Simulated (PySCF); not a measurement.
# Assignment exercise: C7H13NSi

Molfile (atoms numbered from 1):
```
C7H13NSi
     RDKit          3D

 22 22  0  0  0  0  0  0  0  0999 V2000
    0.2566   -1.9983    0.0658 C   0  0  0  0  0  0  0  0  0  0  0  0
    0.7723   -0.7742    0.0009 C   0  0  0  0  0  0  0  0  0  0  0  0
   -0.3285    0.7271   -0.3280 Si  0  0  0  0  0  4  0  0  0  0  0  0
   -1.7291    0.0866   -1.0834 N   0  0  0  0  0  0  0  0  0  0  0  0
   -2.9459    0.0078   -0.8179 C   0  0  0  0  0  0  0  0  0  0  0  0
   -3.6595    0.5142    0.3916 C   0  0  0  0  0  0  0  0  0  0  0  0
    2.2198   -0.5837    0.2125 C   0  0  0  0  0  0  0  0  0  0  0  0
    3.0240    0.3183   -0.6870 C   0  0  0  0  0  0  0  0  0  0  0  0
    2.7869    0.7077    0.7338 C   0  0  0  0  0  0  0  0  0  0  0  0
    0.8624   -2.8700    0.2701 H   0  0  0  0  0  0  0  0  0  0  0  0
   -0.7918   -2.1795   -0.0980 H   0  0  0  0  0  0  0  0  0  0  0  0
   -0.4761    1.4835    0.9327 H   0  0  0  0  0  0  0  0  0  0  0  0
    0.1780    1.6293   -1.3647 H   0  0  0  0  0  0  0  0  0  0  0  0
   -3.5896   -0.4904   -1.5490 H   0  0  0  0  0  0  0  0  0  0  0  0
   -4.1582   -0.3143    0.8929 H   0  0  0  0  0  0  0  0  0  0  0  0
   -2.9654    0.9916    1.0762 H   0  0  0  0  0  0  0  0  0  0  0  0
   -4.4258    1.2268    0.0893 H   0  0  0  0  0  0  0  0  0  0  0  0
    2.7299   -1.4864    0.5368 H   0  0  0  0  0  0  0  0  0  0  0  0
    2.5000    0.8594   -1.4583 H   0  0  0  0  0  0  0  0  0  0  0  0
    4.0114   -0.0090   -0.9773 H   0  0  0  0  0  0  0  0  0  0  0  0
    3.6120    0.6521    1.4287 H   0  0  0  0  0  0  0  0  0  0  0  0
    2.1064    1.5206    0.9297 H   0  0  0  0  0  0  0  0  0  0  0  0
  1  2  2  0
  2  3  1  0
  3  4  1  0
  4  5  2  0
  5  6  1  0
  2  7  1  0
  7  8  1  0
  8  9  1  0
  9  7  1  0
  1 10  1  0
  1 11  1  0
  3 12  1  0
  3 13  1  0
  5 14  1  0
  6 15  1  0
  6 16  1  0
  6 17  1  0
  7 18  1  0
  8 19  1  0
  8 20  1  0
  9 21  1  0
  9 22  1  0
M  END
```

[PySCF 2.14: NMR shieldings at PBE0/pcSseg-1/GIAO; coordinates at the GFN2-xTB level; rapidly exchanging positions averaged; one conformer; in vacuum; non-relativistic]

δ = σ(ref) − σ, references computed at the same level: ¹³C (σ = 186.93 ppm), ¹H (σ = 31.72 ppm) vs TMS.

Task: Assign these signals to the numbered atoms. ¹³C{¹H} NMR (computed): δ 180.9 (CH), 154.6 (C), 132.5 (CH2), 29.4 (CH3), 24.8 (CH), 8.3 (CH2).

Result: 
| δ (ppm) | atoms | environment | reason |
| --- | --- | --- | --- |
| 180.9 | C5 | C=N carbon | – |
| 154.6 | C2 | fully substituted alkene carbon | the olefinic region |
| 132.5 | C1 | terminal =CH2 carbon | as expected for a trigonal carbon in a double bond |
| 29.4 | C6 | methyl carbon | a saturated carbon with 1 carbon neighbour and no heteroatom attached |
| 24.8 | C7 | three-membered-ring carbon | carbons of three-membered rings are unusually shielded |
| 8.3 | C8/C9 | three-membered-ring carbon | – |

Task: Assign these signals to the numbered atoms. ¹H NMR (400 MHz, computed): δ 8.91 (q, 1H), 6.28 (br s, 1H), 5.27 (s, 2H), 5.21 (br s, 1H), 2.05 (d, 3H), 1.70 (m, 1H), 0.78 (m, 2H), 0.64 (m, 2H).

Result: 
8.91 → H14, hydrogen on a C=N carbon
6.28 → H10, hydrogen on a terminal =CH2 carbon: attached to an sp2 carbon and in the plane of the double bond
5.27 → H12/H13, hydrogen on a silicon bonded to C, N
5.21 → H11, hydrogen on a terminal =CH2 carbon: a vinylic proton, deshielded by the sp2 carbon and the C=C anisotropy
2.05 → H15/H16/H17, hydrogen on a methyl carbon
1.70 → H18, hydrogen on a three-membered-ring carbon
0.78 → H20/H21, hydrogen on a three-membered-ring carbon: cyclopropane-type protons are shielded by the ring
0.64 → H19/H22, hydrogen on a three-membered-ring carbon

H12/H13 and H11 lie closer than the usual error of such a calculation, so a measured spectrum could show them in the other order.

Shifts are as computed. Against solution values, carbons near 30 ppm lie about +3 ppm off and those near 130 ppm about +5 ppm. Of 1309 compounds with measured shifts, 239 miss one by over three times the rms of a fit or turn the order of signals round; such compounds aren't used in these exercises. Multiplicities follow the n + 1 count of equivalent neighbours, as no J values were calculated; m marks all less simple cases, F and P coupling included.

Time and hardware: the PBE0/pcSseg-1 NMR shielding run behind this (22 atoms in its input) took 2.4 min on one thread of Intel Xeon at 2.5 GHz, with a peak memory of 1.1 GiB. The host was shared with other jobs.
